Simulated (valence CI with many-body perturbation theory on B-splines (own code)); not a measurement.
Valence orbitals of Mt XXIX

Method: configuration interaction combined with many-body perturbation theory (CI+MBPT): three valence electrons over a frozen Dirac-Fock core [Xe] 4f14 5d10, radial functions for each j: 8 s, 8 p, 9 d, 9 f, 6 g, 3 h, 2 i, with the one-electron correlation potential Σ1, the two-electron term Σ2, the three-electron term Σ3, Breit, model QED; selected CI, second order for the rest, scaled by the run's own slope (own B-spline code, finite nucleus).

The last digits are not significant, and no measured levels were compared; by estimate large intervals hold to a few tenths of a per cent, small ones and those within an open d or f shell to about a per cent. Core correlation moves these levels by up to 13000 cm⁻¹, and in measured spectra 5 to 20 % of such shifts remained as error; rates that hang on mixing are uncertain with them. The start configuration was taken from a lighter ion of the sequence.

These are the spectroscopic orbitals of the CI (the correlating ones are not listed), shaped by the core and the other valence electrons. h is the expectation value of the core's Dirac-Fock operator, without the valence repulsion; Σ1 is computed up to l = 3 at one energy for each symmetry, that of its lowest orbital but kept below the first core excitation, so for empty shells it is not the orbital's own correlation shift; Breit and QED include the response of the core.

| Orbital | h (hartree) | Σ1 (cm⁻¹) | Breit (cm⁻¹) | QED (cm⁻¹) | ⟨r⟩ (bohr) |
| --- | --- | --- | --- | --- | --- |
| 6s1/2 | -29.057 | -27461 | 6246 | 5089 | 0.8351 |
| 7s1/2 | -18.463 | -9274 | 3197 | 2572 | 1.302 |
| 8s1/2 | -12.838 | -4435 | 1745 | 1427 | 1.881 |
| 6p1/2 | -27.297 | -28413 | 9538 | 912 | 0.8627 |
| 7p1/2 | -17.548 | -9600 | 4954 | 472 | 1.344 |
| 8p1/2 | -12.296 | -4645 | 2714 | 268 | 1.938 |
| 6p3/2 | -24.572 | -23319 | 3609 | 940 | 0.9645 |
| 7p3/2 | -16.164 | -8667 | 2013 | 524 | 1.462 |
| 8p3/2 | -11.482 | -4303 | 1410 | 305 | 2.078 |
| 6d3/2 | -21.95 | -18259 | 2902 | -244 | 1.018 |
| 7d3/2 | -14.719 | -7441 | 1572 | -126 | 1.556 |
| 8d3/2 | -10.605 | -3984 | 957 | -75.4 | 2.196 |
| 6d5/2 | -21.489 | -16619 | 1758 | -58.1 | 1.042 |
| 7d5/2 | -14.47 | -6960 | 966 | -27.8 | 1.585 |
| 8d5/2 | -10.454 | -3770 | 614 | -15.9 | 2.229 |
| 5f5/2 | -29.597 | -25068 | 990 | -799 | 0.6272 |
| 6f5/2 | -18.287 | -12462 | 631 | -294 | 1.130 |
| 5f7/2 | -29.323 | -23806 | -448 | -579 | 0.6358 |
| 6f7/2 | -18.159 | -12305 | 38.3 | -206 | 1.139 |
| 5g7/2 | -22.106 |  | -1236 | -355 | 0.6929 |
| 5g9/2 | -22.076 |  | -1755 | -305 | 0.6958 |

Among the shells of the start configuration 5f1 6s2, Σ1 is largest in size for 6s1/2, where it is 0.43 % of h.

Lowest root of each symmetry, sizes in configuration state functions:

```
   J  Parity  Roots  Reference  Variational  Second order  Change by selected CI (cm⁻¹)  Change by second order (cm⁻¹)
 1/2    even      3         34         4873         11281                         -6724                             -2
 3/2    even      4         61         7976         28540                         -4257                             -3
 5/2    even      4         77         9744         37843                         -4967                             -4
 7/2    even      4         78        10338         41608                         -3425                             -3
 9/2    even      4         69        10126         36940                         -4395                             -3
11/2    even      3         50         8440         35264                         -3762                             -3
13/2    even      2         33         6350         25623                         -4272                             -4
 1/2     odd      2         21         3445          8332                         -5160                             -2
 3/2     odd      6         40         6957         23204                         -4483                             -2
 5/2     odd      8         45        10513         32444                         -5164                             -2
 7/2     odd      8         44        11098         32823                         -3792                             -3
 9/2     odd      7         38         9363         17594                         -2800                             -1
11/2     odd      5         28         7971         28309                         -2386                             -1
13/2     odd      3         16         6206         19617                         -2940                             -2
15/2     odd      3          9         4787         19042                         -3234                             -2
17/2     odd      1          2         2821         11488                         -3574                             -2
```

Run time: the run behind this needed 2.5 min on one thread of Intel Xeon at 2.3 GHz. The host was shared, so the time is rough.
